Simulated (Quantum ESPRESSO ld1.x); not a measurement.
Am84+, configuration [Ne] 3s1.

All-electron calculation, scalar-relativistic Kohn-Sham, LDA (Slater exchange, VWN5 correlation), spin-polarised, spherical densities, point nucleus; open shells are filled with parallel spins first. Program: ld1.x of Quantum ESPRESSO 7.5.

Energy parts (eV):
| part | energy |
|---|---|
| total | -544127.6 |
| kinetic | 692506.1 |
| electron-nucleus | -1264433.6 |
| Hartree | 32779.6 |
| exchange-correlation | -4979.6 |

Orbitals (lengths in bohr, moments of r in powers of bohr; <r^-3> diverges for s and p1/2; r(90%) holds 90 % of the orbital's charge):
| orbital | occ. | eigenvalue (eV) | r(90%) | <r^2> | <r^-3> |
|---|---|---|---|---|---|
| 1s up | 1 | -134333 | 0.0241 | 0.0002379 | - |
| 1s down | 1 | -134325 | 0.0241 | 0.0002379 | - |
| 2s up | 1 | -32073.0 | 0.0842 | 0.003457 | - |
| 2s down | 1 | -32065.6 | 0.0841 | 0.003456 | - |
| 2p up | 3 | -27841.1 | 0.0824 | 0.003116 | 56260 |
| 2p down | 3 | -27834.1 | 0.0824 | 0.003114 | 56280 |
| 3s up | 1 | -13174.8 | 0.190 | 0.01950 | - |
| 3s down | 0 | -13132.6 | 0.191 | 0.01949 | - |

The highest occupied level is 3s up at -13174.8 eV. Spin moment in Bohr magnetons: 1. The density falls to 0.001 e/bohr^3 at r = 0.38 bohr. For comparison, the ionisation energy in NIST's Atomic Spectra Database is 13190 eV (theoretical). In exact Kohn-Sham theory the highest level is minus the ionisation energy; the functional's error, spin-orbit coupling or QED terms that a run lacks, the filling of open shells and the uncertainty of a tabulated value can all part the two.

Beside tabulated values, note that scalar-relativistic runs lack spin-orbit coupling.

Cost: the run behind this needed 0.7 s (wall time) on one thread (processor not recorded).
